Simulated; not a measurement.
```yaml
crystal:
  periodic: [false, false, false]
  atoms:
    - {symbol: C, position_ang: [-2.502567, -1.113954, -0.437380]}
    - {symbol: C, position_ang: [-1.594669, 0.135118, 0.047396]}
    - {symbol: C, position_ang: [-1.779397, 0.210630, 1.581294]}
    - {symbol: C, position_ang: [-1.957000, 1.385745, -0.709465]}
    - {symbol: O, position_ang: [-0.292587, -0.345837, -0.139542]}
    - {symbol: S, position_ang: [0.726798, 0.120007, -1.456802]}
    - {symbol: O, position_ang: [0.953630, 1.547840, -1.384398]}
    - {symbol: O, position_ang: [0.086633, -0.510262, -2.602748]}
    - {symbol: C, position_ang: [2.169864, -0.815140, -0.957896]}
    - {symbol: C, position_ang: [2.590526, -0.798118, 0.519603]}
    - {symbol: F, position_ang: [3.808303, -1.375591, 0.555496]}
    - {symbol: F, position_ang: [1.740406, -1.546960, 1.252314]}
    - {symbol: C, position_ang: [2.707183, 0.581660, 1.183137]}
    - {symbol: F, position_ang: [3.387089, 1.393599, 0.359716]}
    - {symbol: F, position_ang: [1.454041, 1.078498, 1.362504]}
    - {symbol: H, position_ang: [-3.537551, -0.822772, -0.212712]}
    - {symbol: H, position_ang: [-2.218291, -2.022322, 0.106341]}
    - {symbol: H, position_ang: [-2.313320, -1.218022, -1.515286]}
    - {symbol: H, position_ang: [-1.474218, -0.723225, 2.071214]}
    - {symbol: H, position_ang: [-1.134887, 1.029092, 1.939059]}
    - {symbol: H, position_ang: [-2.834805, 0.422333, 1.797961]}
    - {symbol: H, position_ang: [-1.307700, 2.220216, -0.394705]}
    - {symbol: H, position_ang: [-3.001634, 1.646356, -0.491857]}
    - {symbol: H, position_ang: [-1.848351, 1.265658, -1.798505]}
    - {symbol: H, position_ang: [1.982646, -1.857894, -1.256897]}
    - {symbol: H, position_ang: [2.974399, -0.386786, -1.577785]}
    - {symbol: H, position_ang: [3.215446, 0.500130, 2.159924]}
basis:
  gaussian: {orbitals: def2-TZVP, initial_orbitals: start.molden}
total_charge: 1
magnetization: {spin_polarized: true, initial_magnetization: 1}
hamiltonian: {xc: pbe0, dispersion: d4}
scf: {omitted_lower_state_checks: [starts]}
output: {orbitals: {seedname: orbitals}}
```

The file start.molden holds the orbitals of an earlier run on this structure, at another level or in another basis.

```sh
$ dft run in.yaml --threads 4 --pin off --events-out ev --progress --plain --max-ram 6963MiB
```

(1) Does this run fit into the memory that it is given?

## Answers

(1) No. It has 543 basis functions, and the program plans for 10 GiB where 7 GiB are given.

The PBE0-D4/def2-TZVP single point behind this (27 atoms in its input) lasted 12 s of wall time on 4 threads of Intel Xeon at 2.6 GHz. The host was shared, so the time is rough. The program was a development build.
